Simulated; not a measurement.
Au III, configuration [Xe] 4f14 5d9. Calculated with a radial shooting solver on a logarithmic mesh with Libxc functionals: Dirac Kohn-Sham, PBEsol, spin-unpolarised, spherical densities, point nucleus; open shells fill j = l - 1/2 first.

Normalised radial functions P(r) = r R(r) (large component), r in bohr:

```
   r/bohr * 5s1/2, o 5d3/2, + 5d5/2 (the largest magnitude, 1.24, reaches the edge; | marks zero, & curves that meet)
 0.001499                             & *
    0.002                             &  *
 0.002667                             &  *
 0.003529                             &   *
 0.004707                             &   *
 0.006278                             &    *
 0.008306                             &    *
  0.01108                             &   *
  0.01478                             & *
  0.01971                             &o
  0.02608                          *  |&
  0.03478                       *     | &
  0.04639                      *      |  &
  0.06138                        *    |   &
  0.08186                             |*    &
   0.1092                             |     & *
   0.1456                             |    &    *
   0.1927                             &  *
    0.257                   *   &     |
   0.3428              *    o+        |
   0.4535                      +o *   |
   0.6049                             | +o            *
   0.8068                             |            +o            *
    1.076                             |                  +o  *
    1.424                             |           *      &
    1.899                             |   *         &
    2.533                             |*     o+
    3.351                             *  o+
    4.469                             *&
```

5s1/2: eigenvalue -129.68 eV, 4 radial nodes at r = 0.0198, 0.0797, 0.207, 0.479 bohr, <r> = 0.927 bohr, 90 % of the charge inside 1.33 bohr. 5d3/2: eigenvalue -28.339 eV, 2 radial nodes at r = 0.190, 0.552 bohr, <r> = 1.47 bohr, 90 % of the charge inside 2.25 bohr. 5d5/2: eigenvalue -26.630 eV, 2 radial nodes at r = 0.195, 0.566 bohr, <r> = 1.52 bohr, 90 % of the charge inside 2.33 bohr.

Run time: the calculation behind this took 0.2 s (wall time) on one thread (processor not recorded).
